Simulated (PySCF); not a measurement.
Cartesian coordinates in Å; atom numbers follow the order of the lines, from 1:
```xyz
21

C     3.043   -0.788   -0.071
O     1.670   -0.626    0.081
C     1.195    0.604   -0.382
C    -0.305    0.687   -0.168
C    -0.688    0.662    1.319
N    -2.118    0.430    1.384
Si   -2.728   -0.473    0.030
C    -1.081   -0.431   -0.888
H     3.617   -0.024    0.491
H     3.354   -0.728   -1.133
H     3.314   -1.781    0.316
H     1.426    0.727   -1.461
H     1.701    1.439    0.150
H    -0.636    1.658   -0.575
H    -0.416    1.625    1.788
H    -0.094   -0.125    1.826
H    -2.541    0.483    2.301
H    -3.194   -1.865    0.345
H    -3.870    0.202   -0.670
H    -1.148   -0.255   -1.972
H    -0.559   -1.390   -0.736
```

Geometry: PBE0-D3(BJ)/def2-SVP; GIAO shifts from PySCF, gas phase, non-relativistic, averaged over equivalent atoms.

At PBE/pcSseg-1 (208 basis functions, 2.2 min wall time on 1 thread of an AMD EPYC, shared host):
```
     atoms  δ (ppm)
        C3     77.6
        C1     61.3
        C5     52.9
        C4     44.6
        C8     11.5
        O2     32.7
        N6     28.7
       Si7    -21.0
       H19     5.14
       H18     5.14
H9/H10/H11     3.42
       H12     3.37
       H13     3.36
       H16     3.22
       H15     3.01
       H14     2.02
       H21     1.54
       H20     0.66
       H17    -0.31
```

Shifts are taken against calculated references (same method and geometry level): ¹³C (σ = 180.03 ppm), ²⁹Si (σ = 334.61 ppm), ¹H (σ = 31.20 ppm) against TMS; ¹⁷O (σ = 334.63 ppm) vs H2O; ¹⁵N (σ = 265.06 ppm) against NH3.

**Question.** What do these become at PBE0/pcSseg-1?

**Answer.** 
```
     atoms  δ at PBE0/pcSseg-1  change
        C3                74.2    -3.4
        C1                59.2    -2.1
        C5                50.0    -2.9
        C4                41.8    -2.8
        C8                10.1    -1.4
        O2                17.2   -15.5
        N6                21.4    -7.3
       Si7               -19.0    +2.0
       H19                4.89   -0.25
       H18                4.89   -0.25
H9/H10/H11                3.30   -0.12
       H12                3.21   -0.16
       H13                3.17   -0.19
       H16                3.04   -0.18
       H15                2.86   -0.15
       H14                1.83   -0.19
       H21                1.44   -0.10
       H20                0.57   -0.09
       H17               -0.32   -0.01
```

δ = σ(ref) − σ, references computed at the same level: ¹³C (σ = 184.41 ppm) and ²⁹Si (σ = 351.99 ppm) and ¹H (σ = 31.27 ppm) against TMS; ¹⁷O (σ = 334.56 ppm) against H2O; ¹⁵N (σ = 265.67 ppm) vs NH3.

The largest change is at O2 (ether oxygen). Cost: 208 basis functions, 2.1 min wall time on 1 thread of an AMD EPYC, shared host. The order of the carbon signals is the same at both levels.

Experimental scales use liquid or dissolved standards, which lie at an offset from isolated NH3 (liquid NH3: subtract about 20 ppm) and H2O (liquid H2O: subtract about 36 ppm).
